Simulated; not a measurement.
Task: Species: Np I. Configuration: [Rn] 5f4 6d1.5 7s1.5 (fractional occupations, a model configuration). All-electron calculation, scalar-relativistic Kohn-Sham, PBE, spin-polarised, spherical densities, point nucleus; open shells are filled with parallel spins first (spin-orbit coupling, left out, can overturn this in heavy ions). Program: a radial shooting solver on a logarithmic mesh with Libxc functionals. Some entries of the table are withheld. Estimate them.

| orbital | occ. | eigenvalue (Ry) | <r^2> (bohr^2) | r(max) (bohr) |
|---|---|---|---|---|
| 1s up | 1 | -8763.198 | 0.0002532 | 0.007952 |
| 1s down | 1 | -8763.198 | 0.0002532 | 0.007952 |
| 2s up | 1 | -1645.279 | 0.003780 | 0.04745 |
| 2s down | 1 | -1645.277 | 0.003780 | 0.04745 |
| 2p up | 3 | -1360.526 | 0.003405 | 0.04071 |
| 2p down | 3 | -1360.524 | 0.003405 | 0.04071 |
| 3s up | 1 | -416.9183 | 0.02422 | 0.1344 |
| 3s down | 1 | -416.8906 | 0.02422 | 0.1344 |
| 3p up | 3 | -338.1367 | 0.02611 | 0.1376 |
| 3p down | 3 | -338.1077 | 0.02611 | 0.1376 |
| 3d up | 5 | -271.2170 | 0.02177 | 0.1125 |
| 3d down | 5 | -271.1940 | 0.02176 | 0.1125 |
| 4s up | 1 | -106.9694 | 0.1116 | 0.2992 |
| 4s down | 1 | -106.9504 | 0.1116 | 0.2992 |
| 4p up | 3 | -81.26163 | 0.1308 | 0.3205 |
| 4p down | 3 | -81.24584 | 0.1307 | 0.3205 |
| 4d up | 5 | -55.87467 | 0.1425 | 0.3234 |
| 4d down | 5 | -55.85728 | 0.1425 | 0.3235 |
| 4f up | 7 | -29.11354 | 0.1411 | 0.2804 |
| 4f down | 7 | -29.08613 | 0.1410 | 0.2805 |
| 5s up | 1 | -23.94156 | 0.4765 | 0.6206 |
| 5s down | 1 | -23.84778 | 0.4749 | 0.6200 |
| 5p up | 3 | -15.97181 | 0.6080 | 0.6905 |
| 5p down | 3 | -15.84686 | 0.6053 | 0.6895 |
| 5d up | 5 | -7.70322 | 0.8446 | 0.7796 |
| 5d down | 5 | -7.54545 | 0.8400 | 0.7776 |
| 6s up | 1 | -3.69446 | 2.301 | 1.316 |
| 6s down | 1 | -3.51215 | 2.316 | 1.317 |
| 6p up | 3 | -1.78202 | 3.573 | 1.576 |
| 6p down | 3 | -1.62077 | 3.628 | 1.581 |
| 5f up | 4 | (1) | 2.494 | 1.020 |
| 7s up | 1 | (2) | 17.76 | 3.394 |
| 7s down | 0.5 | (3) | 20.13 | 3.508 |
| 6d up | 1.5 | -0.18225 | 12.46 | 2.361 |
| 5f down | 0 | (4) | 2.688 | 1.016 |
| 6d down | 0 | -0.07655 | 16.92 | 2.443 |

Result: 
(1) 5f up eigenvalue (Ry): -0.33728
(2) 7s up eigenvalue (Ry): -0.33108
(3) 7s down eigenvalue (Ry): -0.24477
(4) 5f down eigenvalue (Ry): -0.16023

The run behind this needed 0.3 s of wall time on one thread (processor not recorded).
